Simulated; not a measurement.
**Nudged elastic band run: CH5AlBF**

The input (input.yaml):

```yaml
crystal:
  periodic: [false, false, false]
  atoms:
    - { symbol: F, position_ang: [-1.049874, 0.825258, -0.073933] }
    - { symbol: C, position_ang: [0.347509, 0.994507, -0.543465] }
    - { symbol: B, position_ang: [1.052281, -0.337791, -0.149004] }
    - { symbol: Al, position_ang: [-0.733052, -1.12997, 0.709592] }
    - { symbol: H, position_ang: [0.257333, 1.196548, -1.622582] }
    - { symbol: H, position_ang: [0.707204, 1.901947, -0.033117] }
    - { symbol: H, position_ang: [2.214677, -0.502017, -0.407279] }
    - { symbol: H, position_ang: [-1.698103, -2.046539, -0.164716] }
    - { symbol: H, position_ang: [-1.009375, -0.948243, 2.267404] }
basis:
  gaussian: { orbitals: cc-pVDZ }
hamiltonian:
  xc: cam_b3lyp
neb:
  order_check: false
  images: 5
  f_tol: 0.05
  max_iterations: 60
  final_atoms:
    - { symbol: F, position_ang: [-0.66719718, 1.85462753, 0.32028178] }
    - { symbol: C, position_ang: [0.45162786, 1.08010241, 0.17817667] }
    - { symbol: B, position_ang: [0.64675624, 0.13506084, -0.91234676] }
    - { symbol: Al, position_ang: [-0.65405488, -0.9242752, 0.49224127] }
    - { symbol: H, position_ang: [-0.35254044, -0.21230877, -1.55244101] }
    - { symbol: H, position_ang: [1.20599331, 1.38018157, 0.91489118] }
    - { symbol: H, position_ang: [1.67069433, -0.47747868, -1.02633929] }
    - { symbol: H, position_ang: [-0.11558305, -2.40491312, 0.63453815] }
    - { symbol: H, position_ang: [-2.09709619, -0.47729657, 0.933898] }
  initial_path:
    images:
      - { positions_ang: [[-1.049874, 0.825258, -0.073933], [0.347509, 0.994507, -0.543465], [1.052281, -0.337791, -0.149004], [-0.733052, -1.12997, 0.709592], [0.257333, 1.196548, -1.622582], [0.707204, 1.901947, -0.033117], [2.214677, -0.502017, -0.407279], [-1.698103, -2.046539, -0.164716], [-1.009375, -0.948243, 2.267404]] }
      - { positions_ang: [[-0.92397613, 1.17367946, -0.22333544], [0.40832593, 1.13275446, -0.44297399], [0.86798362, -0.27865486, -0.24771914], [-0.69470603, -1.20340665, 0.71899813], [0.35934172, 1.05747366, -1.59758375], [0.73717583, 1.82686417, 0.24730348], [1.90224068, -0.5565542, -0.67579291], [-1.34288866, -2.3404224, 0.07187861], [-1.22489696, -0.85803364, 2.13212502]] }
      - { positions_ang: [[-0.79807825, 1.52210091, -0.37273788], [0.46914285, 1.27100192, -0.34248298], [0.68368624, -0.21951873, -0.34643428], [-0.65636007, -1.27684329, 0.72840427], [0.46135043, 0.91839932, -1.5725855], [0.76714765, 1.75178135, 0.52772395], [1.58980436, -0.6110914, -0.94430683], [-0.98767431, -2.6343058, 0.30847321], [-1.44041892, -0.76782428, 1.99684605]] }
      - { positions_ang: [[-0.67218038, 1.87052237, -0.52214032], [0.52995978, 1.40924939, -0.24199198], [0.49938887, -0.16038259, -0.44514942], [-0.6180141, -1.35027994, 0.7378104], [0.56335915, 0.77932498, -1.54758726], [0.79711948, 1.67669852, 0.80814443], [1.27736804, -0.6656286, -1.21282074], [-0.63245997, -2.92818921, 0.54506782], [-1.65594088, -0.67761493, 1.86156707]] }
      - { positions_ang: [[-0.67051931, 1.86522409, -0.24133295], [0.50384914, 1.29953373, -0.10193576], [0.54851132, -0.06190145, -0.60088187], [-0.63002769, -1.20827836, 0.65595402], [0.25805929, 0.4487804, -1.54920517], [0.93341076, 1.57785954, 0.84372668], [1.40847681, -0.60291196, -1.15066026], [-0.46016766, -2.75376385, 0.57489126], [-1.80299265, -0.61084214, 1.55234405]] }
      - { positions_ang: [[-0.66885825, 1.85992581, 0.03947441], [0.4777385, 1.18981807, 0.03812046], [0.59763378, 0.0365797, -0.75661431], [-0.64204129, -1.06627678, 0.57409765], [-0.04724058, 0.11823581, -1.55082309], [1.06970203, 1.47902056, 0.87930893], [1.53958557, -0.54019532, -1.08849977], [-0.28787535, -2.57933849, 0.6047147], [-1.95004442, -0.54406936, 1.24312102]] }
      - { positions_ang: [[-0.66719718, 1.85462753, 0.32028178], [0.45162786, 1.08010241, 0.17817667], [0.64675624, 0.13506084, -0.91234676], [-0.65405488, -0.9242752, 0.49224127], [-0.35254044, -0.21230877, -1.55244101], [1.20599331, 1.38018157, 0.91489118], [1.67069433, -0.47747868, -1.02633929], [-0.11558305, -2.40491312, 0.63453815], [-2.09709619, -0.47729657, 0.933898]] }
```

Run as:

```bash
$ dft run input.yaml --threads 2 --pin off --max-ram 3072MiB --backend cpu --events-out ev --progress --plain --runs-dir out
```

Output, in part (warnings, iteration lines, the closing report on the highest movable image, with atoms numbered from 0):

```
NEB end point (image 0): max|allowed force component| = 1.070e-2 eV/Å (the criterion of neb.relax_end_points is 1.000e-2)
NEB end point (image 6): max|allowed force component| = 1.061e-2 eV/Å (the criterion of neb.relax_end_points is 1.000e-2)
NEB iter   1: max|band force component| = 5.921e0 eV/Å  barrier→ = 4.9446 eV  barrier← = 4.9302 eV  Δτ_max = 0.2000 Å  (193 SCF iters)
NEB iter   2: max|band force component| = 2.268e0 eV/Å  barrier→ = 3.1694 eV  barrier← = 3.1550 eV  Δτ_max = 0.2000 Å  (174 SCF iters)
NEB iter   3: max|band force component| = 1.333e0 eV/Å  barrier→ = 2.2312 eV  barrier← = 2.2168 eV  Δτ_max = 0.1996 Å  (172 SCF iters)
NEB iter   4: max|band force component| = 1.003e0 eV/Å  barrier→ = 1.5373 eV  barrier← = 1.5229 eV  Δτ_max = 0.1976 Å  (159 SCF iters)
NEB iter   5: max|band force component| = 5.455e-1 eV/Å  barrier→ = 1.2416 eV  barrier← = 1.2272 eV  Δτ_max = 0.2000 Å  (158 SCF iters)
NEB iter   6: max|band force component| = 5.295e-1 eV/Å  barrier→ = 1.1175 eV  barrier← = 1.1031 eV  Δτ_max = 0.2000 Å  (157 SCF iters)
NEB iter   7: max|band force component| = 5.449e-1 eV/Å  barrier→ = 0.9758 eV  barrier← = 0.9615 eV  Δτ_max = 0.1005 Å  (154 SCF iters)
NEB iter   8: max|band force component| = 6.470e-1 eV/Å  barrier→ = 0.9182 eV  barrier← = 0.9038 eV  CI = image 4  Δτ_max = 0.1002 Å  (155 SCF iters)
NEB iter   9: max|band force component| = 5.177e-1 eV/Å  barrier→ = 0.9415 eV  barrier← = 0.9271 eV  CI = image 4  Δτ_max = 0.1972 Å  (156 SCF iters)
NEB iter  10: max|band force component| = 6.498e-1 eV/Å  barrier→ = 1.0666 eV  barrier← = 1.0522 eV  CI = image 4  Δτ_max = 0.0995 Å  (153 SCF iters)
NEB iter  11: max|band force component| = 4.604e-1 eV/Å  barrier→ = 1.1269 eV  barrier← = 1.1125 eV  CI = image 4  Δτ_max = 0.1001 Å  (155 SCF iters)
NEB iter  12: max|band force component| = 4.898e-1 eV/Å  barrier→ = 1.1653 eV  barrier← = 1.1510 eV  CI = image 4  Δτ_max = 0.0889 Å  (155 SCF iters)
NEB iter  13: max|band force component| = 2.135e-1 eV/Å  barrier→ = 1.1708 eV  barrier← = 1.1564 eV  CI = image 4  Δτ_max = 0.0326 Å  (152 SCF iters)
NEB iter  14: max|band force component| = 1.771e-1 eV/Å  barrier→ = 1.1681 eV  barrier← = 1.1537 eV  CI = image 4  Δτ_max = 0.0211 Å  (143 SCF iters)
NEB iter  15: max|band force component| = 8.967e-2 eV/Å  barrier→ = 1.1673 eV  barrier← = 1.1529 eV  CI = image 4  Δτ_max = 0.0183 Å  (145 SCF iters)
NEB iter  16: max|band force component| = 4.323e-2 eV/Å  barrier→ = 1.1666 eV  barrier← = 1.1522 eV  CI = image 4  Δτ_max = 0.0000 Å  (264 SCF iters)
Total energy: -11104.18283757 eV, -408.0711925952 hartree
Atom 0 at    -0.607008     1.946481     0.256607 Å, force     0.009446    -0.011688    -0.007586 eV/Å
Atom 1 at     0.541427     1.358843    -0.062010 Å, force    -0.001374     0.011871     0.020642 eV/Å
Atom 2 at     0.693020    -0.096824    -0.241349 Å, force    -0.004835    -0.001535    -0.005132 eV/Å
Atom 3 at    -0.793043    -1.396073     0.519792 Å, force    -0.004422    -0.003745    -0.009072 eV/Å
Atom 4 at    -0.062888     0.281353    -1.203231 Å, force     0.000760     0.009415     0.011549 eV/Å
Atom 5 at     1.285789     2.147387    -0.264308 Å, force    -0.000095    -0.010375    -0.011517 eV/Å
Atom 6 at     1.775139    -0.458927    -0.624980 Å, force    -0.001533     0.006688    -0.003872 eV/Å
Atom 7 at    -0.754762    -2.948273     0.165706 Å, force     0.004771    -0.001962     0.009109 eV/Å
Atom 8 at    -1.989073    -0.880267     1.436674 Å, force    -0.002718     0.001331    -0.004121 eV/Å
Dipole moment:     0.176248     0.396050    -0.111536 e Å
```

The run converged. A vibrational analysis at the climbing image gives one clearly imaginary mode, 857i cm⁻¹: a first-order saddle point. The orbitals stay closed-shell, which can raise the energy where a bond breaks towards radicals; this wasn't checked here.

Final band (atoms are numbered from 1 in the order of the input):

```json
{"image": "0", "path coordinate (Å)": "0.00", "energy (kcal/mol)": "0.0", "C2–H5 (Å)": "1.10", "B3–H5 (Å)": "2.27"}
{"image": "1", "path coordinate (Å)": "0.87", "energy (kcal/mol)": "3.7", "C2–H5 (Å)": "1.11", "B3–H5 (Å)": "2.21"}
{"image": "2", "path coordinate (Å)": "1.75", "energy (kcal/mol)": "6.8", "C2–H5 (Å)": "1.11", "B3–H5 (Å)": "2.12"}
{"image": "3", "path coordinate (Å)": "2.62", "energy (kcal/mol)": "11.4", "C2–H5 (Å)": "1.14", "B3–H5 (Å)": "1.83"}
{"image": "4", "path coordinate (Å)": "3.49", "energy (kcal/mol)": "26.9", "C2–H5 (Å)": "1.68", "B3–H5 (Å)": "1.28"}
{"image": "5", "path coordinate (Å)": "4.72", "energy (kcal/mol)": "6.2", "C2–H5 (Å)": "2.24", "B3–H5 (Å)": "1.24"}
{"image": "6", "path coordinate (Å)": "5.96", "energy (kcal/mol)": "0.3", "C2–H5 (Å)": "2.30", "B3–H5 (Å)": "1.24"}
```

Run time: 2.4 min on 2 threads of Intel(R) Xeon(R) 6975P-C (Granite Rapids) (shared host), peak memory 0.21 GiB.
